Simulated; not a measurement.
All-electron atom: Lr II in [Xe] 4f14 5d10 5f14 6s1 6p6 7s2 7p1 (not the ground configuration).

All-electron calculation, scalar-relativistic Kohn-Sham, LDA (Slater exchange, Perdew-Wang correlation), spin-unpolarised, spherical densities, finite nucleus; Fermi nuclear charge, rms radius 5.95 fm (estimated from 0.836 A^(1/3) + 0.57 fm). Program: a radial shooting solver on a logarithmic mesh with Libxc functionals.

Energy parts (hartree):
part                       energy
total                 -37471.2420
kinetic                46559.2398
electron-nucleus      -97123.3399
Hartree                13656.5878
exchange-correlation    -563.7296

Orbitals (lengths in bohr, moments of r in powers of bohr):
\begin{tabular}{lrrr}
orbital & occ. & eigenvalue (hartree) & <1/r> \\ \hline
1s & 2 & -5646.710 & 152.9 \\
2s & 2 & -1105.414 & 36.12 \\
2p & 6 & -876.1720 & 27.98 \\
3s & 2 & -289.2109 & 13.13 \\
3p & 6 & -227.1468 & 10.89 \\
3d & 10 & -182.4264 & 9.951 \\
4s & 2 & -78.71798 & 5.760 \\
4p & 6 & -58.54471 & 4.886 \\
4d & 10 & -41.51220 & 4.400 \\
4f & 14 & -24.60898 & 4.059 \\
5s & 2 & -18.89372 & 2.690 \\
5p & 6 & -12.33808 & 2.263 \\
5d & 10 & -6.41111 & 1.906 \\
5f & 14 & -1.02308 & 1.366 \\
6s & 1 & -3.18236 & 1.148 \\
6p & 6 & -1.63825 & 0.8826 \\
6d & 0 & -0.44728 & 0.5485 \\
6f & 0 & -0.04973 & 0.1354 \\
7s & 2 & -0.52576 & 0.4257 \\
7p & 1 & -0.28019 & 0.3056 \\
\end{tabular}

The highest occupied level is 7p at -7.624 eV. The configuration is held as typed, so some empty levels lie below it. The density falls to 0.001 e/bohr^3 at r = 4.95 bohr. The electron density at the nucleus is 1.773e+07 e/bohr^3 (large components only).

Timing: the run behind this took 0.27 s of wall time on one thread of Arm Neoverse N1. The host was shared with other jobs.
